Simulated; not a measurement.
Input:

Input:
```yaml
crystal:
  periodic: [false, false, false]
  atoms:
    - {symbol: Ga, position_ang: [0.06898587, 0.01230400, 0.02072653]}
    - {symbol: H, position_ang: [-0.86655961, -1.41500440, -0.26921292]}
    - {symbol: H, position_ang: [-1.27200235, 1.03358047, -0.37330959]}
basis:
  gaussian:
    orbitals: def2-TZVPD
hamiltonian:
  xc: {name: r2SCAN}
total_charge: -1
output: {forces: true}
```

Question: Predict the final energy.

Answer: -1926.00927 Eh (r2SCAN/def2-TZVPD). The basis has 72 functions.
